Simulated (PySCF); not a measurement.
# Calculated NMR data

In vacuum, relativity neglected, a single conformation, averaged over atoms made equivalent by symmetry, fast rotation or ring inversion. NMR shieldings at PBE0/pcSseg-1/GIAO; geometry: GFN2-xTB; PySCF 2.14.0 with density-fitted response routines.

δ = σ(ref) − σ, references computed at the same level: 1H (σref 31.72) and 13C (σref 186.93) vs TMS. Splittings of carbon signals by F and P are missing where no couplings were computed. Where no couplings were computed, multiplicities follow the n + 1 count of equivalent neighbours, and m marks all less simple cases (inequivalent or close neighbours, rings, F or P nearby). Shifts are as computed. Against solution values, carbons near 30 ppm lie about +3 ppm off and those near 130 ppm about +5 ppm. Of 1211 compounds with measured shifts, 218 miss one by over three times the rms of a fit or turn the order of signals round; such compounds aren't used in these exercises.

**1.** `c1ccc2[pH]ccc2c1`, C₈H₇P. 1H NMR (600 MHz, computed): δ 8.11 (m, 1H), 7.96 (m, 1H), 7.70 (m, 1H), 7.69 (m, 1H), 7.56 (m, 1H), 6.97 (m, 1H), 5.26 (m, 1H). 13C{1H} NMR (computed): δ 152.7 (C), 148.5 (CH), 148.0 (C), 139.2 (CH), 135.7 (CH), 132.9 (CH), 130.8 (CH), 129.4 (CH).

**2.** `C1(OC)(C)C=C1`, C₅H₈O. 1H NMR (600 MHz, computed): δ 8.68 (s, 2H), 2.88 (s, 3H), 1.52 (s, 3H). 13C{1H} NMR (computed): δ 146.7, 61.9, 54.7, 27.9.

**3.** SMILES C=C(C=O)CC, C₅H₈O. 1H NMR (600 MHz, computed): δ 9.77 (s, 1H), 6.64 (br s, 1H), 6.08 (br s, 1H), 2.38 (q, 2H), 1.07 (t, 3H). 13C{1H} NMR (computed): δ 198.0 (CH), 161.3 (C), 140.7 (CH2), 28.1 (CH2), 18.1 (CH3).

**4.** `InChI=1S/C2H12Si4/c1-2-4-6(3)5-2/h2,6H,4-5H2,1,3H3/t2-,6+`. 1H NMR (600 MHz, computed): δ 4.84 (m, 2H), 4.27 (m, 2H), 4.25 (m, 1H), 3.69 (d, 3H), 1.54 (m, 1H), 1.42 (m, 3H). 13C{1H} NMR (computed): δ 21.6, 11.0.

Timing: 4 timed runs behind this (PBE0/pcSseg-1 NMR shielding; inputs of 14 to 18 atoms) took 12 s to 1.7 min of wall time each, on one thread of Intel Xeon Platinum 8488C or Intel Xeon at 2.5 GHz (where recorded). Some hosts were shared, so the times are rough.
